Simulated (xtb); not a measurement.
Intended: HSSi (SMILES [Si]=[SH+]), charge +1, singlet, at a GFN2-xTB geometry, GFN2-xTB (xtb).

The xtb input:
```
$ xtb mol.xyz --gfn 2 --chrg 1 --uhf 0 --json

# file mol.xyz
3

Si    1.94238485   -1.00862293   -0.01895433
S    -1.51153612    0.95140097    0.02231326
H    -3.00881011   -1.10169444   -0.09165153
```

The log (banner, timings and long lists left out):

```
   ID    Z sym.   atoms
    1   14 Si     1
    2   16 S      2
    3    1 H      3

           -------------------------------------------------
          |                Calculation Setup                |
           -------------------------------------------------

molecular fragmentation (1/2 indicates fragments):
122
# atoms in fragment 1/2:     1     2
 fragment masses (1/2) :       28.09       33.07
CMA distance (Bohr)    :   7.523
constraining FC (au)   :  0.0500

           -------------------------------------------------
          |                 G F N 2 - x T B                 |
           -------------------------------------------------

          ...................................................
          :                      SETUP                      :
          :.................................................:
          :  # basis functions                  21          :
          :  # atomic orbitals                  19          :
          :  # shells                            7          :
          :  # electrons                        10          :
          :  max. iterations                   250          :
          :  Hamiltonian                  GFN2-xTB          :
          :  restarted?                      false          :
          :  GBSA solvation                  false          :
          :  PC potential                    false          :
          :  electronic temp.          300.0000000     K    :
          :  accuracy                    1.0000000          :
          :  -> integral cutoff          0.2500000E+02      :
          :  -> integral neglect         0.1000000E-07      :
          :  -> SCF convergence          0.1000000E-05 Eh   :
          :  -> wf. convergence          0.1000000E-03 e    :
          :  Broyden damping             0.4000000          :
          :  net charge                          1          :
          :  unpaired electrons                  0          :
          ...................................................

 iter      E             dE          RMSdq      gap      omega  full diag
   1     -4.7531322 -0.475313E+01  0.108E+01    0.07       0.0  T
   2     -4.2913189  0.461813E+00  0.135E+01    0.37       1.0  T
   3     -2.0464636  0.224486E+01  0.352E+01    1.05       1.0  T
   4     -4.2056661 -0.215920E+01  0.143E+01    0.36       1.0  T
   5     -4.2198812 -0.142151E-01  0.126E+01    0.40       1.0  T
   6     -4.2219607 -0.207955E-02  0.114E+01    0.42       1.0  T
[...]
         :: total energy              -4.780702295219 Eh    ::
[...]
        13                         -0.2813609              -7.6562
        14                         -0.2813565              -7.6561
        15                         -0.1516173              -4.1257
        16                         -0.1508267              -4.1042
       ...                                ...                  ...
        19                         -0.1375464              -3.7428
      -------------------------------------------------------------
                  HL-Gap            0.0017297 Eh            0.0471 eV
             Fermi-level           -0.5562592 Eh          -15.1366 eV

     #   Z          covCN         q      C6AA      α(0)
     1  14 Si       0.000     0.695   269.422    35.658
     2  16 S        0.000     0.138   129.329    19.226
     3   1 H        0.000     0.167     3.192     3.267

 Mol. C6AA /au·bohr⁶  :        862.920961
 Mol. C8AA /au·bohr⁸  :      49796.886886
 Mol. α(0) /au        :         58.150903

Wiberg/Mayer (AO) data.
largest (>0.10) Wiberg bond orders for each atom

 ---------------------------------------------------------------------------
     #   Z sym  total        # sym  WBO       # sym  WBO       # sym  WBO
 ---------------------------------------------------------------------------
     1  14 Si   0.525 --     2 S    0.523
     2  16 S    1.494 --     3 H    0.971     1 Si   0.523
     3   1 H    0.972 --     2 S    0.971
 ---------------------------------------------------------------------------

Topologies differ in total number of bonds
Writing topology from bond orders to xtbtopo.mol

molecular dipole:
                 x           y           z       tot (Debye)
 q only:        1.207      -1.425      -0.048
   full:        1.257      -1.348      -0.044       4.686
molecular quadrupole (traceless):
                xx          xy          yy          xz          yz          zz
 q only:       14.044      -5.386      -4.255       0.085       0.177      -9.789
  q+dip:       15.288      -6.041      -3.614       0.099       0.283     -11.674
   full:       13.060      -4.532      -3.141       0.112       0.246      -9.920

           -------------------------------------------------
          | TOTAL ENERGY               -4.780702295219 Eh   |
          | GRADIENT NORM               0.054942294986 Eh/α |
          | HOMO-LUMO GAP               0.047066878574 eV   |
           -------------------------------------------------

normal termination of xtb
```

**Question.** Why isn't this the intended calculation, and what should change?

**Answer.** Coordinates in bohr were typed where the program reads ångström. The run ends without an error, but with the wrong result: -4.78070 Eh against -5.00585 Eh for the correct input (141.3 kcal/mol). Signs: gap 0.05 eV in place of 2.45 eV; gradient norm 0.055 Eh/bohr in place of 0.000 Eh/bohr. Mend: convert the coordinates to ångström or declare the unit.
```diff
-Si    1.94238485   -1.00862293   -0.01895433
-S    -1.51153612    0.95140097    0.02231326
-H    -3.00881011   -1.10169444   -0.09165153
+Si     1.02786580    -0.53374027    -0.01003020
+S     -0.79987047     0.50345971     0.01180767
+H     -1.59219374    -0.58299159    -0.04849990
```
